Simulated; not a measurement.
cis-[Mn(NH3)2(acac)2]2+ (C₁₀H₂₀MnN₂O₄²⁺). The state is a quartet with charge 2. Geometry r2SCAN-D4/def2-SVP; atoms count from 1.

Cartesian coordinates in Å:
```
C -1.5003 0.5034 -1.4599
C -2.3665 1.6742 -1.7633
C -1.9279 -0.8151 -1.6519
C -1.0629 -1.9193 -1.5663
C -1.4893 -3.2872 -1.9621
C 1.2896 1.8334 1.4955
C 2.0659 3.0664 1.7896
C 0.1135 1.5091 2.1930
C -0.5291 0.2723 2.0676
C -1.6384 -0.1439 2.9673
Mn 0.9228 -0.3523 -0.2779
N 2.1978 -0.0132 -1.8719
N 2.2762 -1.6956 0.5255
O -0.3060 0.8101 -1.0357
O 0.1691 -1.8127 -1.1724
O 1.7943 1.0629 0.5811
O -0.1860 -0.6220 1.1829
H 3.1522 0.2369 -1.5903
H 1.8303 0.7971 -2.3848
H 2.2552 -0.7870 -2.5431
H 3.1162 -1.2647 0.9271
H 2.5744 -2.4238 -0.1329
H 1.7980 -2.1832 1.2925
H -3.3434 1.3702 -2.1568
H -2.5024 2.2737 -0.8475
H -1.8612 2.3308 -2.4904
H -2.9438 -0.9808 -2.0124
H -2.4990 -3.2988 -2.3884
H -1.4599 -3.9413 -1.0734
H -0.7716 -3.7101 -2.6832
H 1.6312 3.6417 2.6150
H 3.1092 2.8022 2.0277
H 2.1033 3.6932 0.8823
H -0.2379 2.1976 2.9623
H -1.8771 0.6286 3.7075
H -1.3645 -1.0787 3.4838
H -2.5319 -0.3744 2.3636
```

Single mean-field runs in def2-TZVP are fitted with def2-universal-jkfit.

**Question.** Estimate the Mulliken populations of the heavy atoms from the PBE0/def2-TZVP orbitals of the program.

**Answer.** 
```tsv
atom	charge (e)	spin (α − β)	d electrons
C1	0.38	0.00	–
C2	-0.37	-0.01	–
C3	-0.38	0.03	–
C4	0.40	0.01	–
C5	-0.38	-0.01	–
C6	0.40	0.01	–
C7	-0.38	-0.01	–
C8	-0.38	0.03	–
C9	0.38	0.00	–
C10	-0.37	-0.01	–
Mn11	0.40	3.22	5.17
N12	-0.45	-0.07	–
N13	-0.45	-0.07	–
O14	-0.32	-0.04	–
O15	-0.33	-0.03	–
O16	-0.33	-0.03	–
O17	-0.31	-0.04	–
```
Mulliken values depend strongly on the basis.

**Question.** Where does the spin sit?

**Answer.** Summed by element: C 0.05, Mn 3.22, N -0.14, O -0.15, H 0.02, of 3 unpaired in all. Largest on single atoms: Mn11 3.22, N12 -0.07, N13 -0.07.

**Question.** And the Mayer bond orders between heavy atoms (over 0.3)?

**Answer.** Mn11–N12 0.63 (2.07 Å); Mn11–N13 0.63 (2.07 Å); Mn11–O14 0.84 (1.85 Å); Mn11–O15 0.78 (1.87 Å); Mn11–O16 0.78 (1.87 Å); Mn11–O17 0.84 (1.85 Å); C1–C2 1.00 (1.49 Å); C1–C3 1.41 (1.40 Å); C1–O14 1.19 (1.30 Å); C3–C4 1.38 (1.41 Å); C4–C5 1.00 (1.49 Å); C4–O15 1.26 (1.30 Å); C6–C7 1.00 (1.49 Å); C6–C8 1.38 (1.41 Å); C6–O16 1.26 (1.30 Å); C8–C9 1.41 (1.40 Å); C9–C10 1.00 (1.49 Å); C9–O17 1.19 (1.30 Å).
